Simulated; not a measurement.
All-electron atom: Cs3+ in [Kr] 4d9 5s2 5p5 (not the ground configuration). All-electron calculation, scalar-relativistic Kohn-Sham, BLYP, spin-polarised, spherical densities, finite nucleus; open shells are filled with parallel spins first (spin-orbit coupling, left out, can overturn this in heavy ions); Fermi nuclear charge, rms radius 4.8041 fm. Program: a radial shooting solver on a logarithmic mesh with Libxc functionals.

Normalised radial functions P(r) = r R(r), r in bohr:

```
   r/bohr * 5p up, o 5p down (the largest magnitude, 0.86, reaches the edge; | marks zero, & curves that meet)
0.0009154                             &
 0.001211                             &
 0.001603                             &
  0.00212                             &
 0.002783                             &
 0.003683                             &
 0.004873                             &
 0.006447                             &
  0.00853                             |&
  0.01129                             |&
  0.01493                             | &
   0.0196                             |  &
  0.02594                             |   &
  0.03432                             |    &
   0.0454                             |     &
  0.06008                             |     &
  0.07949                             |    &
   0.1052                             |&
    0.138                         &   |
   0.1827                     &       |
   0.2417                    &        |
   0.3198                           & |
   0.4231                             |       &
   0.5598                             |             &
   0.7407                             |        &
   0.9722                       &     |
    1.286       *o                    |
    1.702  &                          |
    2.252        &                    |
     2.98                  &          |
    3.943                         &   |
    5.217                            &|
```

5p up: eigenvalue -41.775 eV, 3 radial nodes at r = 0.114, 0.341, 0.876 bohr, <r> = 1.86 bohr, 90 % of the charge inside 2.69 bohr. 5p down: eigenvalue -40.834 eV, 3 radial nodes at r = 0.114, 0.341, 0.876 bohr, <r> = 1.87 bohr, 90 % of the charge inside 2.71 bohr.

The run behind this took 0.24 s on one thread (processor not recorded).
